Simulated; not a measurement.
Reaction (formal exchange of groups at the Al–C bond): `B[CH2][AlH][OH]` + `C#CS` → `[OH][AlH][C]#CS` + `BC`

Calculated with an electronic-structure code (gas phase, PBE0-D4/def2-TZVP geometries, no zero-point term in ΔE). CBS: MP2 limit from def2 TZ/QZ plus the TZ coupled-cluster correction, frozen cores. This one scheme is used for every species. DFT in def2-TZVPP. HSE06 is defined as in plane-wave codes. Each species was taken in one conformer, which may not be the lowest.

`B[CH2][AlH][OH]`:

```xyz
10

B    -0.691    0.700    1.328
C    -0.828    0.667   -0.174
Al    0.378   -0.815   -0.666
O     1.999   -0.401   -0.923
H     0.149    1.374    1.854
H    -1.358   -0.023    2.018
H    -0.410    1.505   -0.739
H    -1.779    0.308   -0.581
H    -0.127   -2.295   -0.908
H     2.667   -1.021   -1.211
```

`C#CS`:

Cartesian coordinates in Å:
```
C 0.159 -1.234 -0.122
C 0.152 -0.059 0.136
S 0.244 1.556 0.590
H 0.155 -2.272 -0.359
H -0.709 2.009 -0.246
```

`[OH][AlH][C]#CS`:

Cartesian coordinates in Å:
```
O -1.641 0.942 1.853
Al -0.742 -0.424 1.417
C 0.294 -0.400 -0.172
C 0.961 -0.392 -1.193
S 1.916 -0.516 -2.561
H -1.659 1.745 1.335
H -0.807 -1.673 2.365
H 1.678 0.719 -3.043
```

`BC`:

Z-matrix (Å, degrees):
```
C
B 1 1.548
H 1 1.091 2 115.2
H 1 1.105 2 103.3 3 -114.8
H 1 1.091 2 115.2 3 130.4
H 2 1.199 1 120.9 3 -157.0
H 2 1.199 1 120.9 3 26.7
```

| level | ΔE (kJ/mol) | difference from CCSD(T)/CBS |
| --- | --- | --- |
| revPBE | -35.4 | -0.5 |
| r2SCAN | -37.2 | -2.3 |
| r2SCANh | -37.1 | -2.2 |
| HSE06 | -33.8 | 1.1 |
| LC-ωPBE | -31.1 | 3.8 |
| RPA@PBE/def2-TZVPP | -37.5 | -2.6 |
| SCS-MP2/def2-TZVPP | -40.5 | -5.6 |
| CCSD(T)/def2-TZVPP | -36.3 | -1.4 |
| HF/CBS(def2) | -54.6 | -19.7 |
| MP2/CBS(def2) | -35.6 | -0.7 |
| CCSD(T)/CBS | -34.9 | 0 |

Question: What do rigid-rotor, harmonic-oscillator terms from PBE0-D4/def2-TZVP frequencies (298.15 K, 1 bar) make of the CCSD(T)/CBS value? (Best estimate.)

Answer: the program gave: ΔZPE = +0.7 kJ/mol, ΔH = -32.9 kJ/mol, ΔS = 7 J/(mol·K), ΔG = -34.9 kJ/mol. Modes under 50 cm⁻¹ make the entropy rough.

Largest T1 diagnostic among the species: 0.014.

In def2-TZVPP, CCSD(T) changes the Hartree–Fock value by +18.8 kJ/mol (the triples alone add +1.7 kJ/mol) and MP2 changes it by +18.0 kJ/mol. Leaving LDA and LC-ωPBE aside and taking each functional with its dispersion term where it has one, the values, not all of them listed here, spread over 12.9 kJ/mol, from B97M-V to PBE-D4. LDA lies +10.2 kJ/mol from PBE without D4. From BLYP to BHLYP (50 % exact exchange), in def2-TZVPP and without D4, ΔE moves by −3.9 kJ/mol.

CCSD(T)/CBS has its own doubt, a few kJ/mol and more with outer-core shells, so smaller differences from it don't rank the levels.

Wall times of runs on species here (5 to 10 atoms): PBE-D4/def2-TZVPP single point (4 runs), 1.5 to 3.3 s each; PBE0-D4/def2-TZVPP single point (4 runs), 1.3 to 3.9 s each; LC-wPBE/def2-TZVPP single point (3 runs), 1.5 to 3.5 s each; PBE0-D4/def2-TZVP relaxation (4 runs), 12 to 49 s each; CCSD(T)/def2-TZVPP single point (4 runs), 7 s to 1.8 min each; PBE0-D4/def2-TZVP vibrational analysis (4 runs), 38 s to 2.7 min each. They ran on 2 threads of Arm Neoverse V1 or Arm Neoverse V2 (where recorded). Some hosts were shared, and the program was a development build.
